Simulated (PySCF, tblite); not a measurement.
Isomers of C5H11FSi, one GFN2-xTB conformer each. Single-point energies are computed at PBE0/pcSseg-1 (PySCF, gas phase, no added dispersion term), electronic only.

| SMILES | GFN2-xTB relative energy (kcal/mol) |
| --- | --- |
| C[SiH](C)/C=C\CF | 18.1 |
| CC1(C)C[C@H](F)[SiH2]1 | 0.0 |

Conformers: `[CH3:1][SiH:2]([CH3:3])/[CH:4]=[CH:5]\[CH2:6][F:7]` with C1–Si2–C4–C5 -67°, C4–C5–C6–F7 -144°; `[CH3:1][C:2]1([CH3:3])[CH2:4][C@H:5]([F:6])[SiH2:7]1` with C1–C2–C4–C5 -134°, C2–C4–C5–F6 134°, C4–C5–Si7–C2 -11°, C1–C2–Si7–C5 128°.

Task: What does PBE0/pcSseg-1 give for the same structures?

Result: 
```tsv
SMILES	PBE0/pcSseg-1 E (Eh)	PBE0/pcSseg-1 (kcal/mol)	GFN2-xTB (kcal/mol)	point group
C[SiH](C)/C=C\CF	-585.97435	0.0	18.1	C1
CC1(C)C[C@H](F)[SiH2]1	-585.95216	13.9	0.0	C1
```

GFN2-xTB puts CC1(C)C[C@H](F)[SiH2]1 lowest instead. As drawn, the lower has a C=C bond outside aromatic rings, which the higher lacks; the higher has a four-membered ring, which the lower lacks.

Task: Which frontier levels, dipoles and rotational constants go with these structures?

Result: 
```json
{"SMILES": "C[SiH](C)/C=C\\CF", "HOMO (eV, PBE0/pcSseg-1)": "-7.76", "LUMO (eV)": "-0.52", "dipole (D)": "2.16", "A, B, C (MHz)": "4089, 953.9, 854.1"}
{"SMILES": "CC1(C)C[C@H](F)[SiH2]1", "HOMO (eV, PBE0/pcSseg-1)": "-7.48", "LUMO (eV)": "0.07", "dipole (D)": "2.04", "A, B, C (MHz)": "3264, 1538, 1417"}
```

Task: What happens when harmonic zero-point energies from GFN2-xTB frequencies are added?

Result: 
```tsv
SMILES	ZPE (kcal/mol)	electronic (kcal/mol)	with ZPE (kcal/mol)
C[SiH](C)/C=C\CF	89.8	0.0	0.0
CC1(C)C[C@H](F)[SiH2]1	91.1	13.9	15.2
```

The zero-point energies span 1.3 kcal/mol. The order is unchanged.

Wall-clock times with 18 atoms in the input: PBE0/pcSseg-1 NMR shielding in PySCF (2 runs), 43 to 48 s each. They ran on one thread of Arm Neoverse N1. The times give a sense of scale. The hosts were shared with other jobs, which can slow a run.
